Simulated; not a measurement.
Species: neutral mercury. Configuration: [Hg].

Calculated with a radial shooting solver on a logarithmic mesh with Libxc functionals: Dirac Kohn-Sham, BLYP, spin-unpolarised, spherical densities, finite nucleus; Fermi nuclear charge, rms radius 5.4648 fm.

Energy parts (eV):
| part | energy |
|---|---|
| total | -534932.44 |
| kinetic | 616703.11 |
| electron-nucleus | -1349168.62 |
| Hartree | 207728.89 |
| exchange-correlation | -10195.81 |

Orbitals (lengths in bohr, moments of r in powers of bohr; r(90%) holds 90 % of the orbital's charge):
orbital  occ.  eigenvalue (eV)      <r^2>   <1/r>  r(90%)
1s1/2       2        -83003.77  0.0003810   97.50  0.0304
2s1/2       2        -14700.00   0.005741   24.02   0.109
2p1/2       2        -14109.16   0.004053   23.98  0.0950
2p3/2       4        -12161.03   0.005239   19.41   0.107
3s1/2       2        -3487.706    0.03725   8.814   0.265
3p1/2       2        -3220.405    0.03392   8.730   0.257
3p3/2       4        -2788.924    0.04031   7.537   0.279
3d3/2       4        -2344.403    0.03086   7.436   0.252
3d5/2       6        -2251.935    0.03259   7.166   0.258
4s1/2       2        -766.4019     0.1800   3.734   0.573
4p1/2       2        -651.6057     0.1833   3.626   0.583
4p3/2       4        -547.3813     0.2155   3.212   0.631
4d3/2       4        -359.2974     0.2264   3.011   0.660
4d5/2       6        -339.8675     0.2378   2.916   0.676
4f5/2       6         -97.8111     0.2773   2.553   0.767
4f7/2       8         -93.6177     0.2852   2.516   0.778
5s1/2       2        -117.7378     0.9131   1.525    1.29
5p1/2       2         -79.7989      1.067   1.399    1.41
5p3/2       4         -61.4651      1.294   1.245    1.55
5d3/2       4         -10.8452      2.550  0.9102    2.28
5d5/2       6          -9.0091      2.826  0.8678    2.41
6s1/2       2          -6.7949      8.468  0.4726    4.09

The highest occupied level is 6s1/2 at -6.795 eV. Summed over all electrons, <r^2> = 61.75 bohr^2, which gives a Langevin (diamagnetic) susceptibility term of -48.9 x 10^-6 cm^3/mol. For comparison, the ionisation energy in NIST's Atomic Spectra Database is 10.438 eV (measured). In exact Kohn-Sham theory the highest level is minus the ionisation energy, but local and semilocal functionals leave it too shallow, through self-interaction and a potential that decays too fast; potentials with the right tail come closer. The density falls to 0.001 e/bohr^3 at r = 4.33 bohr.

The run behind this took 0.17 s (wall time) on one thread (processor not recorded).
